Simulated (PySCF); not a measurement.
All values below come from TPSSh-D3(BJ)/def2-TZVP // TPSS-D3(BJ)/def2-SVP in PySCF. Gas-phase values, no solvent. 

Reference species: [Ti(Cl)4]- (charge -1, multiplicity 2).

```json
{
  "mean_distance_from_the_central_atom_to_its_bonded_neighbours": "2.287 Å",
  "charge on the central atom (Mulliken)": "1.03 e",
  "spin population on the central atom (Mulliken)": "1.00"
}
```

After one change: the mean distance from the central atom to its bonded neighbours goes up by 0.031 Å; the charge on the central atom (Mulliken) decreases by 0.28 e; the spin population on the central atom (Mulliken) falls by 0.09.

### Question
What was changed between the two runs? The new species is one of these.
A) [Zr(Cl)4]-
B) [Hf(Cl)4]-
C) [Os(Cl)4]-
D) [Ni(Cl)4]- (excited doublet)

### Answer
C, [Os(Cl)4]-
